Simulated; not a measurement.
The numbers below are computed, except where a source is named.
All-electron atom: the hassium ion Hs4+ in [Rn] 5f14 6d4. Code: a radial shooting solver on a logarithmic mesh with Libxc functionals. Model: scalar-relativistic Kohn-Sham, PBE, spin-polarised, spherical densities, finite nucleus; open shells are filled with parallel spins first (spin-orbit coupling, left out, can overturn this in heavy ions); Fermi nuclear charge, rms radius 5.97 fm (estimated from 0.836 A^(1/3) + 0.57 fm).

Local quantities along the radius. ELF = 1/(1 + alpha^2) is the electron localisation function; alpha = (tau - tau_W)/tau_unif compares the Pauli kinetic energy density with that of the uniform gas (summed over spins). tau is taken from the large components.

```
   r/bohr * ELF (the largest magnitude, 1, reaches the edge; | marks zero)
0.0004655 |                                                      *
 0.000542 |                                                      *
0.0006309 |                                                      *
0.0007345 |                                                      *
0.0008551 |                                                      *
 0.001003 |                                                      *
 0.001168 |                                                      *
  0.00136 |                                                      *
 0.001583 |                                                      *
 0.001843 |                                                      *
 0.002146 |                                                      *
 0.002498 |                                                      *
 0.002908 |                                                      *
 0.003385 |                                                      *
 0.003973 |                                                     *
 0.004625 |                                                     *
 0.005384 |                                                    *
 0.006268 |                                                  *
 0.007297 |                                               *
 0.008495 |                                        *
 0.009889 |                                *
  0.01151 |                       *
   0.0134 |                  *
  0.01573 |                  *
  0.01831 |                      *
  0.02132 |                             *
  0.02481 |                                    *
  0.02889 |                                        *
  0.03363 |                                        *
  0.03915 |                                    *
  0.04558 |                            *
  0.05306 |                    *
  0.06227 |                   *
  0.07249 |                         *
  0.08439 |                                 *
  0.09824 |                                     *
   0.1144 |                                  *
   0.1331 |                         *
    0.155 |                 *
   0.1804 |                      *
   0.2101 |                                 *
   0.2465 |                                      *
    0.287 |                                  *
   0.3341 |                       *
   0.3889 |               *
   0.4528 |                      *
   0.5271 |                                 *
   0.6137 |                                  *
   0.7144 |                              *
   0.8317 |                         *
    0.976 |                        *
    1.136 |                           *
    1.323 |                              *
     1.54 |                             *
    1.793 |                         *
    2.087 |                   *
    2.429 |           *
    2.828 |     *
    3.293 | *
    3.864 *
    4.498 *
    5.237 *
```

On this mesh the ELF has minima near r = 0.016, 0.062, 0.16, 0.39, 0.98 bohr, which separate the shells, and maxima near 0.034 (0.75), 0.098 (0.70), 0.25 (0.71), 0.61 (0.64), 1.3 (0.56).

Cost: the calculation behind this needed 0.5 s of wall time on one thread of Arm Neoverse N1. The host was shared with other jobs.
